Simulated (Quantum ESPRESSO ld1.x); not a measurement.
All-electron atom: the fermium ion Fm+ in [Hg] 5f12 6p5 7s2 (not the ground configuration). Method: scalar-relativistic Kohn-Sham, BLYP, spin-unpolarised, spherical densities, point nucleus; computed with ld1.x of Quantum ESPRESSO 7.5.

Normalised radial functions P(r) = r R(r), r in bohr:

```
   r/bohr * 5p (the largest magnitude, 1.51, reaches the edge; | marks zero)
 0.001108                             *
 0.001514                             *
 0.002085                             *
 0.002848                             |*
 0.003922                             |*
 0.005358                             | *
 0.007379                             |  *
  0.01008                             |   *
  0.01388                             |     *
  0.01896                             |      *
  0.02612                             |       *
  0.03568                             |      *
  0.04914                             | *
  0.06713                       *     |
  0.09244                  *          |
   0.1263                      *      |
   0.1739                             |     *
   0.2376                             |               *
   0.3272                             |     *
    0.447             *               |
   0.6156  *                          |
    0.841           *                 |
    1.158                       *     |
    1.582                            *|
    2.179                             *
    2.977                             *
    4.099                             *
      5.6                             *
    7.712                             *
    10.54                             *
```

5p: eigenvalue -293.02 eV, 3 radial nodes at r = 0.0533, 0.152, 0.356 bohr, <r> = 0.643 bohr, 90 % of the charge inside 0.913 bohr.

Cost: the calculation behind this took 0.72 s (wall time) on one thread (processor not recorded).
